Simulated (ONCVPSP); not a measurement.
# Configuration tests for Po (Z = 84) (ONCV)

ONCVPSP 4.0.1 input, shortened (lines: element, Z, core and valence counts, functional; n l f; lmax; l rc ep ncon nbas qcut; lloc lpopt rc5 dvloc0; l nproj debl; icmod fcfact rcfact), PBEsol, non-relativistic:

```
  Po 84.00   10    5  -116133      upf
    1    0    2.00
    2    0    2.00
    2    1    6.00
    3    0    2.00
    3    1    6.00
    3    2   10.00
    4    0    2.00
    4    1    6.00
    4    2   10.00
    4    3   14.00
    5    0    2.00
    5    1    6.00
    5    2   10.00
    6    0    2.00
    6    1    3.50
    2
    0    1.40    0.00    3    6    8.80
    1    1.75    0.00    3    6    6.70
    2    1.15    0.00    4    7    7.70
    4    5    1.00    3.00
    0    3    1.00
    1    2    3.70
    2    2    3.10
    3    2.25    1.30
```

Energies are relative to the spin-unpolarised reference configuration 5s2 5p6 5d10 6s2 6p3.5; without spin polarisation the order of configurations can differ from experiment.

```json
{"valence configuration": "5s2 5p6 5d10 6s2 6p4", "charge": "0", "ΔE all-electron (eV)": "-3.762", "error AE − PS (meV)": "-0.1"}
{"valence configuration": "5s2 5p6 5d10 6s2 6p3", "charge": "+1", "ΔE all-electron (eV)": "5.571", "error AE − PS (meV)": "+0.1"}
{"valence configuration": "5s2 5p6 5d10 6s1 6p4", "charge": "+1", "ΔE all-electron (eV)": "13.575", "error AE − PS (meV)": "0.0"}
```

Question: What are ΔE and the potential's error for 5s2 5p6 5d10 6s2 6p2?

Answer: ΔE = 22.537 eV all-electron; the error (AE − PS) is -0.2 meV.

Levels in the configuration 5s2 5p6 5d10 6s2 6p3:

```csv
level,all-electron (eV),pseudo (eV)
5s,-145.187,-145.190
5p,-107.812,-107.815
5d,-46.002,-46.002
6s,-20.970,-20.970
6p,-13.022,-13.022
```

Run time: the ONCVPSP run behind this took 8.3 s on one thread (processor not recorded).
